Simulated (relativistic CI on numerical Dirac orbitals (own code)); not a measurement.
# Electric-dipole lines of Lv CVIII

Computed by Dirac-Coulomb-Breit CI, orbitals from a KLI potential per configuration, QED by a radiative potential, unscaled Slater integrals (own radial code, finite nucleus).

CI space (outside the closed core 1s2): 2s²2p⁵, 2s2p⁶, 2s²2p⁴3s, 2s²2p⁴3p, 2s²2p⁴3d, 2p⁶3s, 2s2p⁵3s, 2p⁶3p, 2s²2p⁴4s, 2s²2p⁴4p, 2s²2p³3s², 2p⁶3d, 2s2p⁵3p, 2s²2p⁴4d, 2s²2p⁴4f, 2s²2p³3s3p. Levels of other configurations are missing.

```csv
λ vac (nm),Lower,Upper,A (s⁻¹),E lower (eV),E upper (eV)
0.03307,2s²2p⁵ ²P°3/2 [1],2s²2p⁴3d ²D3/2 [89],1.37e+16,0.0,37493.8
0.03308,2s²2p⁵ ²P°3/2 [1],2s²2p⁴3d ²F5/2 [88],8.52e+15,0.0,37483.1
0.03310,2s²2p⁵ ²P°3/2 [1],2s²2p⁴3d ⁴F5/2 [86],5.24e+15,0.0,37460.1
0.03645,2s²2p⁵ ²P°3/2 [1],2s2p⁵3p ²D5/2 [72],4.61e+15,0.0,34014.8
0.03815,2s²2p⁵ ²P°1/2 [2],2s²2p⁴4d ²D3/2 [145],6.26e+15,13541.0,46044.2
0.03825,2s²2p⁵ ²P°3/2 [1],2s²2p⁴4d ²D5/2 [45],4.37e+15,0.0,32411.2
0.05021,2s²2p⁵ ²P°1/2 [2],2s²2p⁴3d ²P1/2 [104],1.78e+16,13541.0,38232.4
0.05023,2s²2p⁵ ²P°1/2 [2],2s²2p⁴3d ²D3/2 [103],1.86e+16,13541.0,38225.8
0.05024,2s²2p⁵ ²P°3/2 [1],2s²2p⁴3d ²D5/2 [25],5.54e+15,0.0,24678.4
0.05041,2s²2p⁵ ²P°3/2 [1],2s²2p⁴3d ²P3/2 [24],1.29e+16,0.0,24595.1
0.05041,2s²2p⁵ ²P°3/2 [1],2s²2p⁴3d ²D5/2 [23],1.20e+16,0.0,24593.7
0.06369,2s²2p⁵ ²P°3/2 [1],2s²2p⁴3s ²P3/2 [5],2.59e+15,0.0,19466.5
0.08520,2s²2p⁴3s ⁴P5/2 [4],2s2p⁵3s ²P°3/2 [71],1.78e+15,19443.0,33994.6
0.08542,2s²2p⁴3p ⁴D°7/2 [10],2s2p⁵3p ²D5/2 [94],2.02e+15,23583.0,38097.9
0.08550,2s²2p⁴3p ²D°5/2 [7],2s2p⁵3p ²D3/2 [75],2.28e+15,19694.6,34196.5
0.08607,2s²2p⁵ ²P°3/2 [1],2s2p⁶ ²S1/2 [3],3.00e+15,0.0,14404.7
0.08656,2s²2p⁴3p ⁴D°7/2 [10],2s2p⁵3p ⁴D7/2 [90],1.28e+15,23583.0,37907.1
0.08657,2s²2p⁴3s ⁴P5/2 [4],2s2p⁵3s ⁴P°5/2 [68],1.38e+15,19443.0,33765.5
0.08658,2s²2p⁴3p ²D°5/2 [7],2s2p⁵3p ²D5/2 [72],1.39e+15,19694.6,34014.8
0.14084,2s²2p⁴3p ⁴D°7/2 [10],2s²2p⁴4d ⁴F9/2 [42],9.25e+14,23583.0,32386.0
0.14086,2s²2p⁴3p ²D°5/2 [11],2s²2p⁴4d ²F7/2 [43],7.15e+14,23585.0,32386.8
0.14114,2s²2p⁴3p ²P°3/2 [14],2s²2p⁴4d ²D5/2 [52],8.25e+14,23738.5,32523.3
0.14392,2s²2p⁴3d ²G7/2 [84],2s²2p⁴4f ²H°9/2 [149],1.92e+15,37451.1,46065.7
0.14424,2s²2p⁴3d ²F7/2 [15],2s²2p⁴4f ²G°9/2 [47],1.91e+15,23834.1,32429.5
0.14429,2s²2p⁴3d ²F5/2 [16],2s²2p⁴4f ²F°5/2 [49],7.98e+14,23841.0,32433.9
0.14432,2s²2p⁴3d ²F5/2 [16],2s²2p⁴4f ²G°7/2 [48],1.46e+15,23841.0,32431.8
0.14433,2s²2p⁴3d ²D3/2 [19],2s²2p⁴4f ²F°5/2 [53],1.83e+15,23969.9,32560.1
0.14436,2s²2p⁴3d ⁴D3/2 [17],2s²2p⁴4f ²F°5/2 [49],1.07e+15,23845.2,32433.9
0.15402,2s²2p⁴3d ²G9/2 [97],2s²2p⁴4f ²H°11/2 [157],1.89e+15,38151.1,46201.1
0.15402,2s²2p⁴3d ⁴D7/2 [96],2s²2p⁴4f ⁴F°9/2 [155],1.83e+15,38145.7,46195.4
0.15424,2s²2p⁴3d ⁴F9/2 [20],2s²2p⁴4f ⁴G°11/2 [54],1.89e+15,24526.2,32564.8
0.15425,2s²2p⁴3d ²F7/2 [21],2s²2p⁴4f ²G°9/2 [55],1.65e+15,24528.3,32566.1
0.15464,2s²2p⁴3d ²D5/2 [25],2s²2p⁴4f ²F°7/2 [59],1.87e+15,24678.4,32696.0
0.15468,2s²2p⁴3d ²P1/2 [22],2s²2p⁴4f ²D°3/2 [57],1.25e+15,24555.5,32570.8
0.15543,2s²2p⁴3d ²P3/2 [24],2s²2p⁴4f ²D°5/2 [58],1.26e+15,24595.1,32572.2
0.15544,2s²2p⁴3d ²D5/2 [23],2s²2p⁴4f ²F°7/2 [56],1.42e+15,24593.7,32569.9
0.18430,2s²2p⁴3p ⁴D°7/2 [10],2s²2p⁴4s ⁴P5/2 [26],4.37e+14,23583.0,30310.2
0.29393,2s²2p⁴3s ²P3/2 [5],2s²2p⁴3p ²P°3/2 [13],1.74e+14,19466.5,23684.7
0.29804,2s²2p⁴3s ²S1/2 [6],2s²2p⁴3p ²P°3/2 [14],2.08e+14,19578.6,23738.5
0.29933,2s²2p⁴3s ⁴P5/2 [4],2s²2p⁴3p ²D°5/2 [11],1.23e+14,19443.0,23585.0
0.29948,2s²2p⁴3s ⁴P5/2 [4],2s²2p⁴3p ⁴D°7/2 [10],2.31e+14,19443.0,23583.0
0.29952,2s²2p⁴3p ²D°5/2 [7],2s²2p⁴3d ²F7/2 [15],1.75e+14,19694.6,23834.1
0.30104,2s²2p⁴3s ²P3/2 [5],2s²2p⁴3p ²D°5/2 [11],1.07e+14,19466.5,23585.0
0.73708,2s²2p⁴4s ⁴P5/2 [26],2s²2p⁴4p ⁴D°7/2 [32],5.39e+13,30310.2,31992.3
0.73862,2s²2p⁴4p ²D°5/2 [28],2s²2p⁴4d ²F7/2 [36],4.93e+13,30408.1,32086.7
```

Terms are leading LS components. Brackets give the number of a level in order of energy, since labels repeat. The list gives strong lines, with weight on those to low levels, without lines whose two gauges differ by over a factor of 2.5, among the lowest 164 of 234 levels, so that lines to higher ones, which can be the strongest, are missing. Levels whose partners in the same complex of configurations lie outside the list can be far off, and so can their lines. Rates are taken at the computed energies, electric ones in the length gauge.

At this charge energies of transitions that change n are usually good to better than 1 %, and those within a shell (Δn = 0) to a few per cent.

LS names give the leading component of a level, which can be under half, so a name can repeat, a term be missing and a line seem to break the LS rules.

Run time: the calculation behind this took 1.1 s on one thread (processor not recorded).
